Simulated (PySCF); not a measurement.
States of one metal complex from SC-NEVPT2 in the d shell, PySCF, above the ground state:

| 2S+1 | degeneracy | energy / cm⁻¹ | f (electric dipole) |
| --- | --- | --- | --- |
| 3 | 1 | 0 | – |
| 3 | 1 | 2663 | 7.2e-06 |
| 3 | 1 | 4653 | 2.2e-06 |
| 1 | 1 | 9242 | – |
| 1 | 1 | 9336 | – |
| 3 | 1 | 10480 | 1.6e-04 |
| 1 | 1 | 12224 | – |
| 1 | 1 | 12865 | – |
| 3 | 1 | 13171 | 4.1e-05 |
| 3 | 1 | 13791 | 1.5e-04 |
| 1 | 1 | 14019 | – |
| 3 | 1 | 15690 | 1.5e-04 |

Problem. Which of these complexes, all computed at model or optimised geometries, gave the data?
A. V(SH)3 (d2, trigonal planar)
B. [V(NCSe)4]- (d2, tetrahedral)
C. [Ni(OH)3]- (d8, trigonal planar)
D. [NiF5]3- (d8, square pyramidal)

Solution. A. V(SH)3 (d2, trigonal planar) has a 2S+1 = 3 state (84 % 3F), then a 2S+1 = 3 state (88 % 3F) at 2663, a 2S+1 = 3 state (83 % 3F) at 4653 cm⁻¹ (NEVPT2). The others: [Ni(OH)3]- (d8, trigonal planar) has 3A'', then 3A'' at 76, 3A' at 1249 cm⁻¹ (NEVPT2); [NiF5]3- (d8, square pyramidal) has 3B1, then 3E at 3922, 3B2 at 8259 cm⁻¹ (NEVPT2); [V(NCSe)4]- (d2, tetrahedral) has 3A2, then 3E (from 3T2) at 9069, 3A1 (from 3T2) at 9073 cm⁻¹ (NEVPT2).

On V(SH)3: No frequencies were computed for the optimised geometry. NEVPT2 lifts a 2S+1 = 3 state (83 % 3F) from 3526 to 4653 cm⁻¹; on the d shell alone such lifts tend to overshoot. NEVPT2 on the d shell alone tends to put d–d bands too high for such charged or covalently bound ions.

Cost: 4 timed runs behind this (inputs of 6 to 13 atoms) took 3.7 to 93 s of wall time each, on one thread of various AMD EPYC, Arm Neoverse and Intel Xeon processors. The hosts were shared with other jobs.
